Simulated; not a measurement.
`C#CBO` + NH₃ → `NBO` + `C#C`  (ligand exchange at a B–C bond)

Gas-phase electronic energies from the program, PBE0-D4/def2-TZVP geometries. CCSD(T)/CBS adds triple-zeta CCSD(T) − MP2 to the extrapolated MP2 energy (def2 sets, frozen cores). This one scheme is used for every species. Functionals use def2-TZVPP. Each species was taken in one conformer, which may not be the lowest.

`C#CBO`:

Cartesian coordinates in Å:
```
C 1.526 -0.985 -0.073
C 0.423 -0.499 -0.021
B -0.980 0.105 0.044
O -1.169 1.443 0.059
H 2.498 -1.420 -0.118
H -1.953 -0.585 0.083
H -0.347 1.940 0.026
```

NH₃:

Z-matrix (Å, degrees):
```
N
H 1 1.013
H 1 1.013 2 107.1
H 1 1.013 2 107.1 3 -114.5
```

`NBO`:

Cartesian coordinates in Å:
```
N -0.522 -0.803 0.473
B 0.049 0.385 0.011
O 0.928 0.329 -1.040
H -0.313 -1.699 0.066
H -1.171 -0.832 1.237
H -0.236 1.429 0.535
H 1.264 1.191 -1.283
```

`C#C`:

Cartesian coordinates in Å:
```
C -0.187 0.038 -0.567
C 0.187 -0.038 0.567
H -0.519 0.105 -1.577
H 0.519 -0.105 1.577
```

(1) Is it downhill or uphill in electronic energy at CCSD(T)/CBS, and by how much? (Best estimate.)

(2) What do these levels give: PBE-D4, B97M-V, B2PLYP, PBE0, r2SCANh, HF/def2-QZVPP? (An estimate is asked.)

(3) What do rigid-rotor, harmonic-oscillator terms from PBE0-D4/def2-TZVP frequencies (298.15 K, 1 bar) make of the CCSD(T)/CBS value? (Best estimate.)

Largest T1 diagnostic among the species: 0.015.

Results:

(1) The program gave: Downhill: ΔE = -0.66 eV.

(2) The program gave: PBE-D4 -0.61, B97M-V -0.60, B2PLYP -0.67, PBE0 -0.66, r2SCANh -0.66, HF/def2-QZVPP -0.73 eV.

(3) The program gave: ΔZPE = +0.01 eV, ΔH = -0.67 eV, ΔS = -13 J/(mol·K), ΔG = -0.63 eV.

Leaving LDA and LC-ωPBE aside and taking each functional with its dispersion term where it has one, the values, not all of them listed here, spread over 0.14 eV, from CAM-B3LYP-D4 to revPBE-D4. LDA lies −0.11 eV from PBE without D4. From BLYP to BHLYP (50 % exact exchange), in def2-TZVPP and without D4, ΔE moves by −0.09 eV. At CCSD(T), def2-SVP lies −0.10 eV from the extrapolated value and def2-TZVPP −0.00 eV.

Wall times of runs on species here (4 to 7 atoms): revPBE-D4/def2-TZVPP single point (4 runs), 0.3 to 1.8 s each; PBE-D4/def2-TZVPP single point (4 runs), 0.4 to 1.6 s each; PBE0-D4/def2-TZVP relaxation (4 runs), 2.4 to 15 s each; PBE0-D4/def2-TZVP vibrational analysis (4 runs), 6 to 62 s each. They ran on 2 threads of AMD EPYC 7R13 or Arm Neoverse V2 (where recorded). Some hosts were shared, so the times are rough. The program was a development build.
